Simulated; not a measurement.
Reactions of CH8Ge2, SMILES `[GeH3][CH2][GeH3]`.

Isolated molecules relaxed with PBE0-D4/def2-TZVP; ΔE leaves out vibrations. CCSD(T)/CBS adds triple-zeta CCSD(T) − MP2 to the extrapolated MP2 energy (def2 sets, frozen cores). This one scheme is used for every species. DFT in def2-TZVPP. Triplets are unrestricted, without spin–orbit coupling. For Ge outer-core shells are correlated without core-valence functions, which leaves a few kJ/mol of doubt a bond. Scalar relativity is left out up to krypton. Each species was taken in one conformer, which may not be the lowest.

```tsv
reaction	CCSD(T)/CBS(def2) (kJ/mol)
`[GeH3][CH2][GeH3]` → `[CH2]` (triplet) + digermane	425
`[GeH3][CH2][GeH3]` + `CNc1ccccc1` → `C[N]([GeH3])c1ccccc1` + `[CH3][GeH3]`	?
`[GeH3][CH2][GeH3]` + `CSSS` → `CS[S][GeH3]` + `S[CH2][GeH3]`	-17
`[GeH3][CH2][GeH3]` + `OPO` → `O[P](O)[GeH3]` + `[CH3][GeH3]`	-11
`[GeH3][CH2][GeH3]` + `[F][AlH][F]` → `[F][AlH][GeH3]` + `F[CH2][GeH3]`	270
`[GeH3][CH2][GeH3]` + `BO[SiH2][GeH2][F]` → `BO[SiH2][GeH3]` + `[F][GeH2][CH2][GeH3]`	?
`[GeH3][CH2][GeH3]` + `CO[SiH2]N[SiH2]Cl` → `CO[SiH2][NH][GeH3]` + `Cl[SiH2][CH2][GeH3]`	46
`[GeH3][CH2][GeH3]` + `BN(CC)[SiH2]Cl` → `B[N]([GeH3])CC` + `Cl[SiH2][CH2][GeH3]`	30
`[GeH3][CH2][GeH3]` + CH₃OH → `CO[CH2][GeH3]` + GeH₄	85
`[GeH3][CH2][GeH3]` + CH₃NH₂ → `C[NH][GeH3]` + `[CH3][GeH3]`	?
```

Fill in the missing values. (Best estimate.)

Computed: `[GeH3][CH2][GeH3]` + `CNc1ccccc1` → `C[N]([GeH3])c1ccccc1` + `[CH3][GeH3]`: -12.1 kJ/mol; `[GeH3][CH2][GeH3]` + `BO[SiH2][GeH2][F]` → `BO[SiH2][GeH3]` + `[F][GeH2][CH2][GeH3]`: -20.6 kJ/mol; `[GeH3][CH2][GeH3]` + CH₃NH₂ → `C[NH][GeH3]` + `[CH3][GeH3]`: -6.9 kJ/mol.

Largest T1 diagnostic: 0.014, for `O[P](O)[GeH3]`.

Wall times of runs on species here (3 to 20 atoms): PBE0-D4/def2-TZVPP single point (27 runs), 0.5 to 15 s each on 2 to 4 threads, plus one NVIDIA H100 GPU for 6 of the runs; PBE0-D4/def2-TZVP vibrational analysis (19 runs), 1.9 s to 2.8 min each on 2 to 4 threads, plus one NVIDIA H100 GPU for one of the runs. They ran on various AMD EPYC, Arm Neoverse and Intel Xeon processors (where recorded). Some hosts and some GPUs were shared with other jobs. The program was a development build.
